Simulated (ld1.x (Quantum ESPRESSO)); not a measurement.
## An all-electron radial function and its pseudo partner (lawrencium)

Columns: radius, all-electron u(r) and pseudo u(r) of the 6d shell (level -15.52 eV) of lawrencium in the configuration [Xe] 4f14 5d10 5f14 6s2 6p6 6d0 7s1 7p0; Wu–Cohen, scalar-relativistic, PAW scheme, ld1.x (Quantum ESPRESSO) 7.5.

```
r (bohr)  all-electron   pseudo
   0.182       -0.1501  -0.0010
   0.365        0.0483  -0.0082
   0.548        0.3014  -0.0268
   0.730        0.1751  -0.0599
   0.912       -0.0825  -0.1086
   1.095       -0.3211  -0.1720
   1.277       -0.4963  -0.2455
   1.460       -0.6109  -0.3245
   1.642       -0.6757  -0.4015
   1.825       -0.7039  -0.4708
   2.007       -0.7053  -0.5259
   2.190       -0.6881  -0.5634
   2.372       -0.6586  -0.5810
   2.555       -0.6211  -0.5793
   2.738       -0.5790  -0.5605
   2.920       -0.5350  -0.5292
   3.102       -0.4905  -0.4898
   3.285       -0.4465  -0.4468
   3.468       -0.4040  -0.4041
   3.650       -0.3639  -0.3639
   3.832       -0.3264  -0.3264
   4.015       -0.2915  -0.2915
   4.198       -0.2596  -0.2596
   4.380       -0.2306  -0.2306
   4.562       -0.2043  -0.2043
   4.745       -0.1805  -0.1805
```

Problem. How many radial nodes do the two functions have?

Solution. The all-electron 6d function has n − l − 1 = 3 (the table is too coarse to show those close to the nucleus); the pseudo-wave has 0, since the states of the same l below it are removed with the core.

Problem. At about which radius was the pseudo-wave matched?

Solution. 3.65 bohr. The columns agree to 0.0005 from 3.29 bohr on; several derivatives are matched, so the curves merge somewhat inside the radius.

Problem. Is the pseudo-wave norm-conserving?

Solution. No, it belongs to a PAW set: the norm inside the radius is not constrained, and the difference is carried by the augmentation charge.

The calculation behind this took 1.6 s of wall time on one thread (processor not recorded).
